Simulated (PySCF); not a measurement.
How a change of structure moves an absorption spectrum

The calculation used TDDFT B3LYP/def2-SVPD, vertical, gas phase, core orbitals frozen in the response in PySCF. Geometries: GFN2-xTB; one conformer of each isolated species. Triplets are in the Tamm–Dancoff approximation.

Parent: `O[Si@@H]1C=CO1`, with lowest singlet excitation energy 5.26 eV, HOMO energy -6.66 eV, HOMO–LUMO gap 6.03 eV, lowest triplet energy 3.80 eV, S1–T1 gap 1.46 eV, LUMO energy -0.63 eV. Its spectrum: 5.26 eV (f 0.037); 5.77 eV (f 0.011); 6.25 eV (f 0.030); 6.55 eV (f 0.010); 6.64 eV (f 0.023).

Shifts from the parent:

```
                      change                         SMILES  Δ S1 (eV)  Δ HOMO (eV)  Δ gap (eV)  Δ T1 (eV)  Δ S1−T1 (eV)  Δ LUMO (eV)
  H on Si replaced by CF=CF2       O[Si@]1(C(F)=C(F)F)C=CO1      -0.24        -0.25       -0.13      -0.03         -0.21        -0.38
H on Si replaced by N(SiH3)2  O[Si@]1(N([SiH3])[SiH3])C=CO1      +0.09        +0.05       +0.05      +0.02         +0.07        +0.10
    H on Si replaced by CH2F              O[Si@@]1(CF)C=CO1      -0.10        -0.03       -0.02      +0.03         -0.13        -0.05
     H on Si replaced by CF3         O[Si@]1(C(F)(F)F)C=CO1      +0.02        -0.55       +0.02      -0.02         +0.04        -0.53
    H on Si replaced by NMe2            CN(C)[Si@]1(O)C=CO1      -0.10        +0.41       -0.08       0.00         -0.09        +0.33
 H on Si replaced by CH2OCH3              COC[Si@]1(O)C=CO1      +0.02        +0.08       +0.06      +0.03         -0.01        +0.14
   H on Si replaced by N=CH2              C=N[Si@]1(O)C=CO1      -1.41        +0.15       -1.04      -0.47         -0.94        -0.90
     H on Si replaced by NH2               N[Si@@]1(O)C=CO1       0.00        +0.26       -0.01      -0.04         +0.03        +0.25
```

(1) Predict the same shifts for this change: H on Si replaced by cPr (`O[Si@@]1(C2CC2)C=CO1`).

## Answers

(1) Δ lowest singlet excitation energy +0.01 eV, Δ HOMO energy +0.25 eV, Δ HOMO–LUMO gap +0.01 eV, Δ lowest triplet energy +0.03 eV, Δ S1–T1 gap -0.01 eV, Δ LUMO energy +0.26 eV. Spectrum: 235 nm (f 0.029); 209 nm (f 0.048); 204 nm (f 0.005); 193 nm (f 0.012); 190 nm (f 0.021). S1 falls most with H on Si replaced by N=CH2 (-1.41 eV), and it rises most with H on Si replaced by N(SiH3)2 (+0.09 eV). S1 is simply the lowest singlet of each species and needn't be the same kind of state throughout. Over these 9 changes the shifts of S1 and of the HOMO–LUMO gap correlate with r = 1.00.

Cost: 10 timed runs behind this (TDDFT B3LYP/def2-SVPD; inputs of 9 to 17 atoms) needed 25 s to 1.9 min of wall time each (median 89 s), on one thread of Arm Neoverse N1. The hosts were shared, so the times are rough.
